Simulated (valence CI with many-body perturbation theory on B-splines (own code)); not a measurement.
**E1 transitions of Rn⁵⁵⁺**

Computed by valence CI with perturbative core correlation (CI+MBPT): three valence electrons over a frozen Dirac-Fock core [Ar] 3d10, radial functions for each j: 11 s, 11 p, 10 d, 8 f, 5 g, 2 h, with the one-electron correlation potential Σ1, the two-electron term Σ2, the three-electron term Σ3, Breit, model QED; selected CI, second order for the rest, scaled by the run's own slope (own B-spline code, finite nucleus).

No measured spectrum was set against this ion. As an estimate, large intervals hold to a few tenths of a per cent, small ones and those within an open d or f shell to about a per cent.

Lines 1 to 50 of 564 in falling wavelength, among levels below 1278.8 eV, chosen from the strongest by gf and those to the six lowest levels. Wavelengths and rates use the calculated energies. Electric multipoles are in the length gauge with retardation, E1 and E2 with the static RPA response of the core. Weak lines are less certain than strong ones. Lines between different terms over intervals too small for the method are left out, as are lines whose strength nearly cancels. Where a level lies close to another of its J and parity, the split of strength between their lines is uncertain.

Levels are named by their leading jj configuration (3d3/2^4 stands for four electrons in 3d with j = 3/2), which in mixed levels can hold well under half, so a name can repeat and another be missing. Letters in brackets count levels of one name in rising energy.

```csv
λ vac (nm),Upper,Lower,A (s⁻¹),log gf,Branch %
13.78,(4s^2 4p3/2) J=3/2,(4s 4p1/2^2) J=1/2,5.33e+07,-3.22,50.2
11.06,(4s 4p1/2 4p3/2) J=3/2 [a],(4s^2 4p3/2) J=3/2,4.08e+09,-1.52,21.9
10.64,(4p1/2 4p3/2 4f5/2) J=9/2,(4s 4p3/2 4f5/2) J=7/2 [b],1.64e+10,-0.56,1.0
10.62,(4p1/2 4d3/2 4d5/2) J=9/2,(4s 4d3/2 4d5/2) J=7/2 [b],1.55e+10,-0.58,3.8
10.46,(4p1/2 4p3/2 4d5/2) J=7/2 [b],(4s 4p3/2 4d5/2) J=5/2 [b],2.13e+10,-0.55,1.1
10.33,(4p1/2 4p3/2 4f7/2) J=11/2,(4s 4p3/2 4f7/2) J=9/2 [b],2.77e+10,-0.27,2.2
10.28,(4p1/2 4d5/2^2) J=9/2,(4s 4d5/2^2) J=7/2,2.80e+10,-0.35,2.0
10.25,(4p1/2 4p3/2 4f7/2) J=9/2 [b],(4s 4p3/2 4f7/2) J=7/2 [b],2.00e+10,-0.50,1.8
10.20,(4s 4p1/2 4f5/2) J=7/2,(4s^2 4f5/2) J=5/2,2.96e+10,-0.43,7.1
10.17,(4s 4p1/2 4d5/2) J=7/2,(4s^2 4d5/2) J=5/2,2.79e+10,-0.46,5.7
10.09,(4s 4p1/2 4p3/2) J=5/2,(4s^2 4p3/2) J=3/2,2.37e+10,-0.66,100.0
10.05,(4p1/2 4d3/2 4d5/2) J=9/2,(4s 4d3/2 4d5/2) J=9/2,1.72e+10,-0.58,4.3
10.02,(4s 4p1/2 4f7/2) J=9/2,(4s^2 4f7/2) J=7/2,3.54e+10,-0.27,12.8
9.955,(4p1/2 4d5/2^2) J=5/2,(4s 4d5/2^2) J=3/2,2.78e+10,-0.61,2.2
9.943,(4p1/2 4d3/2 4d5/2) J=7/2 [a],(4s 4d3/2 4d5/2) J=7/2 [a],1.80e+10,-0.67,3.5
9.900,(4p1/2 4p3/2 4d5/2) J=9/2,(4s 4p3/2 4d5/2) J=7/2 [a],1.52e+10,-0.65,1.5
9.795,(4s 4p1/2 4f7/2) J=7/2 [b],(4s^2 4f7/2) J=7/2,2.98e+10,-0.47,8.9
9.744,(4s 4p1/2 4f5/2) J=5/2 [b],(4s^2 4f5/2) J=5/2,2.89e+10,-0.61,5.8
9.673,(4s 4p1/2 4f7/2) J=5/2,(4s^2 4f7/2) J=7/2,3.34e+10,-0.55,7.5
9.625,(4p1/2^2 4p3/2) J=3/2,(4s 4p1/2 4p3/2) J=3/2 [b],2.65e+10,-0.83,2.6
9.583,(4s 4p1/2 4d5/2) J=5/2 [b],(4s^2 4d5/2) J=5/2,2.72e+10,-0.65,5.0
9.577,(4s 4p1/2^2) J=1/2,(4s^2 4p1/2) J=1/2,5.46e+10,-0.82,100.0
9.535,(4p1/2 4p3/2 4d5/2) J=5/2 [a],(4s 4p3/2 4d5/2) J=3/2 [a],2.74e+10,-0.65,1.7
9.521,(4p1/2 4d5/2^2) J=5/2,(4s 4d5/2^2) J=5/2,2.72e+10,-0.65,2.1
9.503,(4p1/2 4d5/2^2) J=3/2,(4s 4d5/2^2) J=5/2,4.50e+10,-0.61,3.2
9.498,(4p1/2^2 4d5/2) J=5/2,(4s 4p1/2 4d5/2) J=3/2,3.13e+10,-0.59,5.2
9.464,(4p1/2 4p3/2 4d3/2) J=7/2,(4s 4p3/2 4d3/2) J=7/2,2.52e+10,-0.57,1.4
9.348,(4p1/2^2 4d5/2) J=5/2,(4s 4p1/2 4d5/2) J=5/2 [b],3.87e+10,-0.52,6.5
9.326,(4p1/2 4p3/2 4f5/2) J=7/2 [a],(4s 4p3/2 4f5/2) J=7/2 [a],2.46e+10,-0.59,1.4
9.319,(4p1/2 4d5/2^2) J=9/2,(4s 4d5/2^2) J=9/2,2.63e+10,-0.47,1.9
9.270,(4p1/2^2 4f5/2) J=5/2,(4s 4p1/2 4f5/2) J=3/2,4.03e+10,-0.51,5.9
9.231,(4p1/2 4d3/2^2) J=3/2,(4s 4d3/2^2) J=5/2,5.15e+10,-0.58,1.0
9.211,(4p1/2^2 4f5/2) J=5/2,(4s 4p1/2 4f5/2) J=5/2 [b],5.03e+10,-0.42,7.4
9.207,(4p1/2 4d5/2^2) J=7/2,(4s 4d5/2^2) J=9/2,5.14e+10,-0.28,2.7
9.204,(4p1/2 4p3/2 4f7/2) J=5/2 [b],(4s 4p3/2 4f7/2) J=3/2,3.76e+10,-0.54,2.3
9.194,(4p1/2^2 4f7/2) J=7/2,(4s 4p1/2 4f7/2) J=5/2,5.16e+10,-0.28,11.7
9.114,(4p1/2 4p3/2 4d5/2) J=3/2 [a],(4s 4p3/2 4d5/2) J=5/2 [a],5.42e+10,-0.57,3.0
9.086,(4p1/2^2 4f7/2) J=7/2,(4s 4p1/2 4f7/2) J=7/2 [b],5.61e+10,-0.26,12.7
9.078,(4p1/2 4p3/2 4f5/2) J=9/2,(4s 4p3/2 4f7/2) J=9/2 [a],2.40e+10,-0.53,1.5
9.059,(4p1/2 4p3/2 4f7/2) J=9/2 [b],(4s 4p3/2 4f5/2) J=9/2,2.12e+10,-0.58,2.0
9.017,(4s 4p1/2 4p3/2) J=3/2 [b],(4s^2 4p3/2) J=3/2,3.57e+10,-0.76,2.7
9.006,(4p1/2 4p3/2 4d5/2) J=5/2 [a],(4s 4p3/2 4d5/2) J=5/2 [a],3.39e+10,-0.61,2.1
8.921,(4p1/2 4p3/2 4f7/2) J=7/2 [a],(4s 4p3/2 4f7/2) J=9/2 [a],5.43e+10,-0.29,3.2
8.906,(4p1/2 4p3/2 4f5/2) J=7/2 [b],(4s 4p3/2 4f5/2) J=9/2,4.90e+10,-0.33,2.0
8.900,(4p1/2^2 4f7/2) J=7/2,(4s 4p1/2 4f7/2) J=9/2,7.80e+10,-0.13,17.6
8.872,(4p1/2 4p3/2 4f7/2) J=9/2 [a],(4s 4p3/2 4f7/2) J=11/2,5.45e+10,-0.19,3.1
8.864,(4s 4p1/2 4p3/2) J=1/2,(4s^2 4p3/2) J=3/2,4.38e+10,-0.99,1.9
8.852,(4p1/2^2 4d5/2) J=5/2,(4s 4p1/2 4d5/2) J=7/2,8.03e+10,-0.25,13.5
8.851,(4p1/2^2 4d3/2) J=3/2,(4s 4p1/2 4d3/2) J=5/2,8.85e+10,-0.38,41.3
8.847,(4p1/2 4d3/2 4d5/2) J=7/2 [b],(4s 4d3/2 4d5/2) J=9/2,5.48e+10,-0.29,1.9
```

(1) How does gf follow from A for the line at 8.864 nm?

Results:

(1) gf = 1.4992 × (2J+1)_upper × A / σ², with σ = 1128190 cm⁻¹ and 2J+1 = 2: gf = 0.103.

The run behind this took 98 s of wall time on one thread of Arm Neoverse V1. The host was shared with other jobs.
